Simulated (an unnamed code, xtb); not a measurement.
**Ranking isomers of C3H4N2SSe**

3 gas-phase structures of C3H4N2SSe, from a drawn sample of its isomers (lower ones may exist). Each was relaxed with GFN2-xTB; where two conformers were screened, the lower at r2SCAN-D4/def2-SVP is listed:

A. `CSc1cn[se]n1`, a singlet
B. `C[Se]c1ncsn1`, a singlet
C. `SCc1cn[se]n1`, a singlet

Q: Estimate their order in r2SCAN-D4/def2-SVP energy at these geometries, lowest first.

A: Calculated order at r2SCAN-D4/def2-SVP: B (0.0), A (26.9), C (39.3) kJ/mol.

Energies above the lowest of each column, in kJ/mol; the last columns are at PBE-D3(BJ)/def2-SVP geometries:

| structure | GFN2-xTB | HF/STO-3G | r2SCAN-D4/def2-SVP | PBE-D3(BJ)/def2-SVP | CCSD(T)/def2-SVP + ΔMP2/def2-TZVPP |
| --- | --- | --- | --- | --- | --- |
| B | 0.0 | 0.0 | 0.0 | 0.0 | 0.0 |
| A | 12.9 | 27.1 | 26.9 | 20.7 | 25.7 |
| C | 20.3 | 73.7 | 39.3 | 31.4 | 32.2 |

Every level run on B puts it lowest or level with the lowest. Flexible structures stand in one conformer each, not always the lowest. ΔMP2 is the change of the MP2 energy from the smaller to the larger basis.

Programs: unnamed code, xtb 6.7.1.

Wall-clock times with 11 atoms in the input: unnamed code (15 runs), 0.3 to 35 s each. They ran on 4 threads of Arm Neoverse V1. The times give a sense of scale. The hosts were shared, so the times are rough. The unnamed code was a development build.
